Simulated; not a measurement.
Results of a calculation; reference values are marked as such.
Cm VI, 91 electrons, occupied as [Xe] 4f14 5d10 5f5 6s1.75 6p6 6d0.25 (fractional occupations, a model configuration). Code: a radial shooting solver on a logarithmic mesh with Libxc functionals. Model: Dirac Kohn-Sham, XLYP, spin-unpolarised, spherical densities, finite nucleus; open shells are shared between the two j in proportion to 2j + 1; Fermi nuclear charge, rms radius 5.8153 fm.

X-ray form factor f0, the Fourier transform of the density (f0(0) = 91):

sin(theta)/lambda (1/angstrom),f0 (electrons)
0.05,90.210
0.1,87.968
0.15,84.604
0.2,80.553
0.25,76.230
0.3,71.954
0.4,64.223
0.5,57.822
0.6,52.493
0.8,43.960
1,37.422
1.25,31.146
1.5,26.162
2,18.999

Run time: the calculation behind this needed 0.22 s on one thread of Arm Neoverse V2. The host was shared with other jobs, which can slow a run.
